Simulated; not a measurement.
Results of a calculation; reference values are marked as such.
V4+, 19 electrons, occupied as [Ar] 3d1 (the NIST ground configuration). Code: a radial shooting solver on a logarithmic mesh with Libxc functionals. Model: non-relativistic Kohn-Sham, PBE, spin-polarised, spherical densities, point nucleus; open shells are filled with parallel spins first.

Local quantities along the radius. ELF = 1/(1 + alpha^2) is the electron localisation function; alpha = (tau - tau_W)/tau_unif compares the Pauli kinetic energy density with that of the uniform gas (summed over spins).

```
   r/bohr * ELF (the largest magnitude, 1, reaches the edge; | marks zero)
 0.004449 |                                                      *
 0.005656 |                                                      *
  0.00719 |                                                      *
 0.009067 |                                                      *
  0.01153 |                                                      *
  0.01465 |                                                      *
  0.01848 |                                                      *
  0.02349 |                                                      *
  0.02986 |                                                      *
  0.03796 |                                                     *
  0.04788 |                                                   *
  0.06086 |                                            *
  0.07737 |                           *
  0.09758 |               *
    0.124 |                *
   0.1577 |                             *
   0.2005 |                                          *
   0.2528 |                                             *
   0.3214 |                                         *
   0.4086 |                *
   0.5152 |      *
    0.655 |                         *
   0.8327 |                                            *
    1.059 |                                              *
    1.335 |                                       *
    1.697 |                   *
    2.157 |  *
    2.721 *
    3.459 *
```

On this mesh the ELF has minima near r = 0.11, 0.52 bohr, which separate the shells, and maxima near 0.25 (0.84), 0.94 (0.86).

Self-consistent cycle (total energy in hartree, residual of the potential): 1: -937.199203, 7e+00; 2: -939.044747, 4e+00; 3: -940.024477, 2e-01; 4: -940.026949, 1e-01; 5: -940.028550, 9e-03; 6: -940.028561, 4e-04; 7: -940.028561, 2e-04; 8: -940.028561, 5e-06; 9: -940.028561, 2e-06; 10: -940.028561, 1e-06; 11: -940.028561, 9e-08; 12: -940.028561, 2e-08; 13: -940.028561, 8e-09; 14: -940.028561, 4e-10.

Time and hardware: the calculation behind this took 0.16 s on one thread (processor not recorded).
